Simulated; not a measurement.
One composition, many first guesses: CH9NSi2, drawn as [SiH3]CN[SiH3]. Multiplicity 1 throughout.

Atoms are numbered as in this geometry, which each start damages in one way:

```xyz
13

Si     2.0253     0.8100    -0.1929
C      0.5107    -0.2875    -0.2368
N     -0.6487     0.4524     0.2598
Si    -2.1211    -0.5687     0.1133
H      3.1837     0.0641    -0.7061
H      1.7940     1.9961    -1.0305
H      2.2858     1.2295     1.1921
H      0.7061    -1.1864     0.3895
H      0.3534    -0.5949    -1.2938
H     -0.5121     0.6233     1.2828
H     -2.3641    -0.8844    -1.3023
H     -1.9361    -1.8155     0.8713
H     -3.2769     0.1620     0.6537
```
Charge 0, spin multiplicity 1.

Calculation: PBE/def2-TZVP, restricted as run.

```tsv
	start	first stationary point	final structure	point group	ΔE (kcal/mol)
A	all coordinates scaled by 1.40	minimum	same bonds	C1	0.0
B	positions of N3 and Si4 exchanged	minimum	lost C–N, N–H, Si–H, Si–H …; formed C–Si, N–H, N–H, N–H … (bonds: 2 C–H, 2 C–Si, 3 H–N, 4 H–Si, 1 N–Si)	C1	13.5
C	all coordinates scaled by 1.20	minimum	same bonds	C1	0.0
D	all coordinates scaled by 0.85	minimum	same bonds	C1	0.0
E	bond N3-Si4 stretched by 0.5 A	minimum	same bonds	C1	0.0
```

ΔE is the electronic energy of the final structure above the lowest one found. Bonds are judged by distance (1.2 times the sum of covalent radii, 1.32 for bridging hydrogen, 1.5 where pieces are held stiffly; atoms across a flat four-ring of two O, N, S or halogen bridges, and doubly bridged s-block atoms, are not joined). These are local relaxations, not a global search.
